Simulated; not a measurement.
Tb2+, 63 electrons, occupied as [Xe] 4f9.

All-electron calculation, scalar-relativistic Kohn-Sham, PBE, spin-unpolarised, spherical densities, finite nucleus; Fermi nuclear charge, rms radius 5.06 fm. Program: a radial shooting solver on a logarithmic mesh with Libxc functionals.

Energy parts (eV):
total: -318573.72
kinetic: 342825.37
electron-nucleus: -777636.71
Hartree: 123192.01
exchange-correlation: -6954.39

Orbitals (lengths in bohr, moments of r in powers of bohr; r(max) is where P^2 peaks):
orbital  occ.  eigenvalue (eV)      <r^2>   r(max)
1s          2        -51865.71  0.0006317  0.01364
2s          2        -8609.486   0.009889  0.07750
2p          6        -7652.499   0.007987  0.06280
3s          2        -1920.195    0.06546   0.2198
3p          6        -1624.989    0.06569   0.2158
3d         10        -1240.212    0.05507   0.1764
4s          2        -391.3135     0.3310   0.5047
4p          6        -294.1299     0.3744   0.5270
4d         10        -160.6996     0.4520   0.5468
5s          2         -61.4107      1.977    1.183
5p          6         -38.6923      2.767    1.349
4f          9         -16.8248      1.085   0.5557

The highest occupied level is 4f at -16.825 eV. The density falls to 0.001 e/bohr^3 at r = 3.43 bohr. Summed over all electrons, <r^2> = 38.89 bohr^2, which gives a Langevin (diamagnetic) susceptibility term of -30.8 x 10^-6 cm^3/mol.

Timing: the run behind this took 0.13 s (wall time) on one thread (processor not recorded).
